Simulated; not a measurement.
Problem. All-electron atom: Fm44+ in [Kr] 4d10 4f10. Calculated with a radial shooting solver on a logarithmic mesh with Libxc functionals: non-relativistic Kohn-Sham, LB94 model potential, spin-polarised, spherical densities, point nucleus; open shells are filled with parallel spins first (spin-orbit coupling, left out, can overturn this in heavy ions); relativity is left out, which matters for an element this heavy. Some entries of the table are withheld. Estimate them.

orbital  occ.  eigenvalue (hartree)  <r> (bohr)  <r^2> (bohr^2)
1s down     1             -4464.189     0.01510       0.0003046
1s up       1             -4464.189     0.01510       0.0003046
2s down     1             -841.0949     0.06297        0.004642
2s up       1             -841.0825     0.06297        0.004642
2p down     3             -818.4644     0.05303        0.003398
2p up       3             -818.4553     0.05303        0.003398
3s up       1             -264.3366      0.1551         0.02736
3s down     1             -264.2346      0.1550         0.02732
3p up       3             -253.0680      0.1467         0.02482
3p down     3             -252.9859      0.1466         0.02479
3d up       5             -232.0036      0.1266         0.01860
3d down     5             -231.9651      0.1265         0.01857
4s up       1             -111.5705      0.3177          0.1132
4s down     1             -111.2976      0.3180          0.1134
4p up       3             -106.1870      0.3143          0.1115
4p down     3             -105.9094      0.3146          0.1117
4d up       5             -96.20057         (1)             (2)
4d down     5             -95.91272         (3)             (4)
4f up       7             -82.62772         (5)         0.08891
4f down     3             -82.34468         (6)         0.08904
5s up       0             -61.80324      0.5576          0.3464
5s down     0             -61.69364      0.5583          0.3472
5p up       0             -59.25176      0.5615          0.3525
5p down     0             -59.14369      0.5622          0.3534

Solution. 
(1) 4d up <r> (bohr): 0.3042
(2) 4d up <r^2> (bohr^2): 0.1057
(3) 4d down <r> (bohr): 0.3045
(4) 4d down <r^2> (bohr^2): 0.1059
(5) 4f up <r> (bohr): 0.2791
(6) 4f down <r> (bohr): 0.2792

The calculation behind this took 0.23 s of wall time on one thread (processor not recorded).
